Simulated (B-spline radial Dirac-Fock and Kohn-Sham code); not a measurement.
**X-ray lines that fill the K vacancy in Rn⁺**

System: the Rn⁺ ion, configuration 1s2 2s2 2p6 3s2 3p6 3d10 4s2 4p6 4d10 4f14 5s2 5p6 5d10 6s2 6p5.

These are calculated numbers from a radial atomic solver; the model is a relativistic independent-particle model: LDA orbitals of the hole state, radiative multipoles to third order, Auger rates from the Coulomb interaction with a continuum orbital, Dirac-Fock energies.

```tsv
line	multipole	energy (eV)	rate (s⁻¹)	share (%)
K-L1	M1	80336.7	7.32e+13	0.0697
Kα2 (K-L2)	E1	81061.6	3.10e+16	29.6
Kα1 (K-L3)	E1	83780.5	5.13e+16	48.8
K-M1	M1	93908.6	2.32e+13	0.0221
Kβ3 (K-M2)	E1	94234.0	5.72e+15	5.44
Kβ1 (K-M3)	E1	94854.9	1.12e+16	10.7
Kβ5'' (K-M4)	E2	95377.1	1.76e+14	0.167
Kβ5' (K-M5)	E2	95505.1	2.08e+14	0.198
Kβ2'' (K-N2)	E1	97436.9	1.39e+15	1.33
Kβ2' (K-N3)	E1	97594.2	2.78e+15	2.65
K-N4	E2	97826.7	4.87e+13	0.0464
K-N5	E2	97856.0	5.77e+13	0.0550
K-O2	E1	98229.9	3.01e+14	0.287
K-O3	E1	–	5.94e+14	0.565
K-P2	E1	98385.6	3.66e+13	0.0348
K-P3	E1	98390.1	6.86e+13	0.0653
```

The listed lines hold 100.0 % of the radiative rate. A dash stands for an energy that rests on an unreliable hole state. The radiative width is 69.1 eV in the length form and 70.7 eV in the velocity form; the two differ because the transition energies are not eigenvalue differences of the potential that gave the orbitals. Kα2/Kα1 is 0.605 and Kβ/Kα is 0.275.
